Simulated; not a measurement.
Values are calculated unless marked as measured or tabulated.
Tc6+, configuration [Ar] 3d10 4s2 4p(1/2: 1, 3/2: 4) 4d(3/2: 2, 5/2: 0) (not the ground configuration).

Code: a radial shooting solver on a logarithmic mesh with Libxc functionals. Model: Dirac Kohn-Sham, relativistic LDA (MacDonald-Vosko exchange, VWN5 correlation), spin-unpolarised, spherical densities, finite nucleus; Fermi nuclear charge, rms radius 4.4112 fm.

Energy parts (hartree):
total: -4266.85065
kinetic: 4421.13744
electron-nucleus: -10192.16642
Hartree: 1620.12218
exchange-correlation: -115.94386

Orbitals (lengths in bohr, moments of r in powers of bohr; r(90%) holds 90 % of the orbital's charge):
| orbital | occ. | eigenvalue (hartree) | <1/r> | r(90%) |
|---|---|---|---|---|
| 1s1/2 | 2 | -765.6409 | 44.55 | 0.0616 |
| 2s1/2 | 2 | -112.1765 | 10.17 | 0.232 |
| 2p1/2 | 2 | -103.8631 | 10.16 | 0.208 |
| 2p3/2 | 4 | -99.55282 | 9.651 | 0.215 |
| 3s1/2 | 2 | -22.18483 | 3.501 | 0.615 |
| 3p1/2 | 2 | -18.96713 | 3.407 | 0.619 |
| 3p3/2 | 4 | -18.24302 | 3.284 | 0.634 |
| 3d3/2 | 4 | -12.50645 | 3.107 | 0.632 |
| 3d5/2 | 6 | -12.36625 | 3.075 | 0.637 |
| 4s1/2 | 2 | -5.69535 | 1.350 | 1.47 |
| 4p1/2 | 1 | -4.70164 | 1.251 | 1.58 |
| 4p3/2 | 4 | -4.57647 | 1.218 | 1.62 |
| 4d3/2 | 2 | -3.01225 | 1.007 | 1.95 |
| 4d5/2 | 0 | -2.99431 | 0.9998 | 1.96 |

The highest occupied level is 4d3/2 at -81.968 eV. Summed over all electrons, <r^2> = 16.87 bohr^2, which gives a Langevin (diamagnetic) susceptibility term of -13.4 x 10^-6 cm^3/mol. The density falls to 0.001 e/bohr^3 at r = 2.70 bohr.

The calculation behind this took 0.14 s on one thread (processor not recorded).
